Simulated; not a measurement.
`[OH][SnH]([F])[O][SiH3]` + HCl → `[F][SnH]([Cl])[O][SiH3]` + H₂O at 700 K and 1 bar (ligand exchange at the Sn–O bond).

Gas-phase electronic energies from the program, PBE0-D4/def2-TZVP geometries. CCSD(T)/CBS is the MP2 limit (def2-TZVPP, def2-QZVPP) plus CCSD(T) − MP2 in def2-TZVPP, frozen cores. This one scheme is used for every species. def2 core potentials past Kr. For Sn outer-core shells are correlated without core-valence functions, which leaves a few kJ/mol of doubt a bond. One conformer a species, not always the lowest.

```json
{"species": "`[OH][SnH]([F])[O][SiH3]`", "CCSD(T)/CBS energy (Eh)": "-756.36118", "H − E (kJ/mol)": "224.8", "S (J/(mol·K))": "543.7"}
{"species": "HCl", "CCSD(T)/CBS energy (Eh)": "-460.38127", "H − E (kJ/mol)": "38.4", "S (J/(mol·K))": "211.8"}
{"species": "`[F][SnH]([Cl])[O][SiH3]`", "CCSD(T)/CBS energy (Eh)": "-1140.38645", "H − E (kJ/mol)": "187.9", "S (J/(mol·K))": "537.9"}
{"species": "H₂O", "CCSD(T)/CBS energy (Eh)": "-76.37941", "H − E (kJ/mol)": "80.5", "S (J/(mol·K))": "218.4"}
```

H − E and S are ideal-gas, rigid-rotor, harmonic terms from PBE0-D4/def2-TZVP, for one conformer and one mirror image of each species. 1 Eh = 2625.50 kJ/mol, R = 8.31446 J/(mol·K).

Q: By hand: ΔE, ΔH, ΔS and ΔG.

A: ΔE = (-1140.38645) + (-76.37941) − (-756.36118) − (-460.38127) = -0.02341 Eh = -61.5 kJ/mol. Δ(H − E) = 187.9 + 80.5 − 224.8 − 38.4 = 5.2, so ΔH = -56.3 kJ/mol. ΔS = 537.9 + 218.4 − 543.7 − 211.8 = 0.8 J/(mol·K). ΔG = -56.3 − 700 × (0.8)/1000 = -56.9 kJ/mol.

Q: By hand: the equilibrium constant, and the temperature at which ΔG would vanish if ΔH and ΔS stayed fixed.

A: log₁₀ K = −ΔG/(RT ln 10) = 4.2. ΔH and −TΔS have one sign here, so there is no such temperature. One of them is within its doubt of zero, so this could turn.

The number of gas molecules stays the same, so ΔS is small and ΔH decides. A doubt of 5 kJ/mol in ΔE shifts log₁₀ K by 0.4 here. Other conformers and mirror images would add mixing entropy, several J/(mol·K) or more a flexible species. Modes under 60 cm⁻¹, often nearly free rotors, make the harmonic entropy too high. These are equilibria of isolated gas molecules and say nothing of rates. Largest T1 diagnostic: 0.014 (customary marks: 0.02 for closed shells, 0.045 for open ones).

Wall-clock times of runs on species here (2 to 10 atoms): PBE0-D4/def2-TZVPP single point (4 runs), 0.2 to 3.8 s each on 2 to 4 threads; CCSD(T)/def2-QZVPP single point (2 runs), 0.95 to 1.4 s each on 2 threads; MP2/def2-QZVPP single point (2 runs), 8 to 24 s each on 4 threads; PBE0-D4/def2-TZVP relaxation (4 runs), 0.65 s to 1.7 min each on 2 to 4 threads; PBE0-D4/def2-TZVP vibrational analysis (4 runs), 0.8 s to 2.9 min each on 2 to 4 threads; CCSD(T)/def2-TZVPP single point (4 runs), 0.25 s to 5.7 min each on 2 to 4 threads. They ran on AMD EPYC 9R45 or Arm Neoverse V1 (where recorded). Some hosts were shared, and the program was a development build.
